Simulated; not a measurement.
Reaction (formal exchange of groups at a B–C bond): `B[CH2][Ga]([CH3])[F]` + `[OH][SnH2][F]` → `[BH2][SnH]([OH])[F]` + `[CH3][Ga]([CH3])[F]`

Isolated molecules relaxed with PBE0-D4/def2-TZVP; ΔE leaves out vibrations. CBS: MP2 limit from def2 TZ/QZ plus the TZ coupled-cluster correction, frozen cores. Elements past krypton have def2 core potentials. For Ga, Sn outer-core shells are correlated without core-valence functions, which leaves a few kJ/mol of doubt a bond. Scalar relativity is left out up to krypton. Each species was taken in one conformer, which may not be the lowest.

`B[CH2][Ga]([CH3])[F]`:

Z-matrix (Å, degrees):
```
C
Ga 1 1.994
B 1 1.515 2 101.1
H 1 1.091 2 102.6 3 122.3
H 1 1.094 2 102.0 3 -120.6
F 2 1.765 1 111.3 3 -103.9
C 2 1.948 1 133.1 3 79.9
H 3 1.199 1 120.8 2 89.3
H 3 1.201 1 120.5 2 -85.3
H 7 1.091 2 109.9 1 129.8
H 7 1.090 2 111.8 1 7.9
H 7 1.093 2 108.9 1 -112.3
```

`[OH][SnH2][F]`:

```xyz
6

O     1.346    0.686    0.130
Sn   -0.490    0.039    0.040
F    -0.532   -1.160   -1.461
H     1.997   -0.005    0.272
H    -0.881   -0.942    1.374
H    -1.440    1.382   -0.354
```

`[BH2][SnH]([OH])[F]`:

Z-matrix (Å, degrees):
```
Sn
O 1 1.959
F 1 1.932 2 103.4
B 1 2.245 2 106.6 3 115.4
H 1 1.710 2 109.7 3 -108.6
H 2 0.960 1 113.4 3 52.0
H 4 1.190 1 119.8 2 -129.0
H 4 1.191 1 119.6 2 51.4
```

`[CH3][Ga]([CH3])[F]`:

Cartesian coordinates in Å:
```
C -0.895 0.541 -1.482
Ga -0.044 -0.520 -0.079
C 0.925 -0.072 1.558
F -0.172 -2.268 -0.355
H -1.601 1.257 -1.055
H -0.144 1.112 -2.034
H -1.422 -0.110 -2.179
H 1.163 -0.979 2.115
H 1.856 0.448 1.319
H 0.333 0.592 2.191
```

| level | ΔE (kcal/mol) |
| --- | --- |
| HF/def2-QZVPP | 8.3 |
| SCS-MP2/def2-QZVPP | 9.6 |

Question: What does CCSD(T)/CBS give? (Estimate.)

Answer: the program gave: +9.6 kcal/mol. The listed levels differ from it by -1.3, 0.0 kcal/mol.

Largest T1 diagnostic among the species: 0.014.

In def2-TZVPP, CCSD(T) changes the Hartree–Fock value by +2.0 kcal/mol (the triples alone add +0.7 kcal/mol) and MP2 changes it by +2.5 kcal/mol.

CCSD(T)/CBS has its own doubt, a few kJ/mol and more with outer-core shells, so smaller differences from it don't rank the levels.

Wall times of runs on species here (6 to 12 atoms): PBE0-D4/def2-TZVPP single point (4 runs), 1.5 to 3.6 s each on 2 to 4 threads; MP2/def2-QZVPP single point (4 runs), 8 to 25 s each on 2 to 4 threads; PBE0-D4/def2-TZVP relaxation (4 runs), 7.5 s to 2.6 min each on 2 to 4 threads; PBE0-D4/def2-TZVP vibrational analysis (3 runs), 45 s to 1.9 min each on 2 to 4 threads; CCSD(T)/def2-TZVPP single point (4 runs), 4.6 s to 4.4 min each on 2 to 4 threads, plus one NVIDIA H100 GPU for one of the runs. They ran on AMD EPYC 7R13 or Arm Neoverse V2 (where recorded). Some hosts and some GPUs were shared, so the times are rough. The program was a development build.
